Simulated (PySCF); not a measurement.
Structure with atom numbers: `[CH3:1][S:2](=[O:3])(=[O:4])[C:5]([SiH3:6])([SiH3:7])[SiH3:8]` (H(Xn): hydrogen on atom n).

[PySCF 2.14: σ from GIAO-PBE0/pcSseg-1; PBE0-D3(BJ)/def2-SVP geometry; a single conformation; averaged over atoms made equivalent by symmetry, fast rotation or ring inversion; isolated molecule; no relativistic terms]

Shifts are taken against calculated references (same method and geometry level): $^{13}$C (184.41 ppm) and $^{1}$H (31.27 ppm) and $^{29}$Si (351.99 ppm) vs TMS; $^{33}$S (495.66 ppm) vs CS2; $^{17}$O (334.56 ppm) vs H2O.

| atoms | nucleus | count | δ (ppm) |
| --- | --- | --- | --- |
| O3/O4 | $^{17}$O | 2 | 241.2 |
| Si6/Si7/Si8 | $^{29}$Si | 3 | ? |
| H(C1) | $^{1}$H | 3 | 2.76 |
| H(Si6)/H(Si7)/H(Si8) | $^{1}$H | 9 | 4.08 |
| C5 | $^{13}$C | 1 | 28.9 |
| S2 | $^{33}$S | 1 | ? |
| C1 | $^{13}$C | 1 | 43.3 |

Estimate the values marked ?.

## Answers


- S2: 309 ppm, sulfone sulfur
- Si6/Si7/Si8: -63.6 ppm, silicon bonded to C, 3 H

Shifts are as computed. Against solution values, carbons near 30 ppm lie about +2 ppm off and those near 130 ppm about +5 ppm. Of 1309 compounds with measured shifts, 239 miss one by over three times the rms of a fit or turn the order of signals round; such compounds aren't used in these exercises. Experimental scales use liquid or dissolved standards, which lie at an offset from isolated H2O (liquid H2O: subtract about 36 ppm).

Run time: the PBE0/pcSseg-1 NMR shielding run behind this (20 atoms in its input) took 93 s on one thread of Arm Neoverse N1, with a peak memory of 1.1 GiB. The host was shared, so the time is rough.
